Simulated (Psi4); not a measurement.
C4H12F2In2, singlet, at a GFN2-xTB geometry (such geometries of metal compounds can be far from the true shape) (all electrons, no relativity), with bond 18-17 at 1.6 times its length. Base run: TPSS/3-21G in Psi4.

Geometry (Å):
```xyz
20

In     1.7904     0.0224     0.0045
In    -1.7910    -0.0223    -0.0048
F     -0.0219     1.4319    -0.0011
C      2.1722     0.0360     2.1986
H      1.9563    -0.9603     2.5744
H      1.4825     0.7605     2.6225
H      3.2005     0.3120     2.4131
C      2.1723     0.0194    -2.1898
H      1.9430    -0.9760    -2.5598
H      3.2042     0.2803    -2.4060
H      1.4924     0.7505    -2.6183
F      0.0216    -1.4322     0.0092
C     -2.1840    -0.0205     2.1874
H     -3.2013    -0.3356     2.4005
H     -2.0110     0.9884     2.5516
H     -1.4676    -0.7107     2.6241
C     -2.1568    -0.0353    -2.2019
H     -1.0366    -1.1825    -2.8732
H     -1.9471     0.9637    -2.5742
H     -3.1807    -0.3206    -2.4255
```
All else is at Psi4's defaults, with exact integrals.
Base energy -11792.05036 Eh.

The base run was repeated with changes; each row names its change, and settings that it needs were set with it.

| change | ΔE vs base (µEh) | SCF cycles | grid points | basis functions |
|---|---|---|---|---|
| base | 0.0 | 11 | 425122 | 144 |
| dft_radial_points = 99 | 470 | 11 | 557838 | 144 |
| dft_basis_tolerance = 1e-8 | 0.0 | 11 | 423610 | 144 |
| guess = sadno | 0.0 | 15 | 425122 | 144 |
| e_convergence = 1e-10 | 0.0 | 14 | 425122 | 144 |
| basis_guess = sto-3g | 0.0 | 10 | 425122 | 144 |
| scf_type = direct | 0.0 | 20 | 425122 | 144 |
